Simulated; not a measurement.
Results of a calculation; reference values are marked as such.
Task: Cn, configuration [Rn] 5f14 6d9.5 7s2 7p0.5 (fractional occupations, a model configuration). Level of theory: Dirac Kohn-Sham, LDA (Slater exchange, Perdew-Wang correlation), spin-unpolarised, spherical densities, finite nucleus; open shells fill j = l - 1/2 first; Fermi nuclear charge, rms radius 6.07 fm (estimated from 0.836 A^(1/3) + 0.57 fm) (a radial shooting solver on a logarithmic mesh with Libxc functionals). Some entries of the table are withheld. Estimate them.

orbital  occ.  eigenvalue (eV)  <r^2> (bohr^2)
1s1/2       2        -191200.7       0.0001412
2s1/2       2        -38838.07        0.002003
2p1/2       2        -37888.46        0.001286
2p3/2       4        -27059.93        0.002434
3s1/2       2        -10396.10         0.01325
3p1/2       2        -9918.998         0.01154
3p3/2       4        -7302.803         0.01751
3d3/2       4        -6539.627             (1)
3d5/2       6        -6092.065             (2)
4s1/2       2        -2961.448         0.05966
4p1/2       2        -2725.853         0.05773
4p3/2       4        -1980.945         0.08186
4d3/2       4              (3)         0.07766
4d5/2       6              (4)         0.08451
4f5/2       6        -1003.272         0.07236
4f7/2       8        -967.8702         0.07536
5s1/2       2              (5)          0.2305
5p1/2       2        -658.3791          0.2387
5p3/2       4        -444.4228          0.3356
5d3/2       4        -289.4368          0.3791
5d5/2       6        -259.1720          0.4136
6s1/2       2        -136.3576          0.9641
6p1/2       2         -98.2791           1.102
5f5/2       6         -76.7402             (6)
5f7/2       8         -70.4090             (7)
6p3/2       4         -54.1203           1.695
6d3/2       4         -11.5491           3.157
7s1/2       2         -10.3193           6.695
6d5/2     5.5          -8.2658           3.800
7p1/2     0.5          -3.4684           11.91
7p3/2       0          -0.9992           28.02

Result: 
(1) 3d3/2 <r^2> (bohr^2): 0.01281
(2) 3d5/2 <r^2> (bohr^2): 0.01432
(3) 4d3/2 eigenvalue (eV): -1610.386
(4) 4d5/2 eigenvalue (eV): -1490.008
(5) 5s1/2 eigenvalue (eV): -764.1834
(6) 5f5/2 <r^2> (bohr^2): 0.5753
(7) 5f7/2 <r^2> (bohr^2): 0.6039

Run time: the run behind this took 0.19 s of wall time on one thread (processor not recorded).
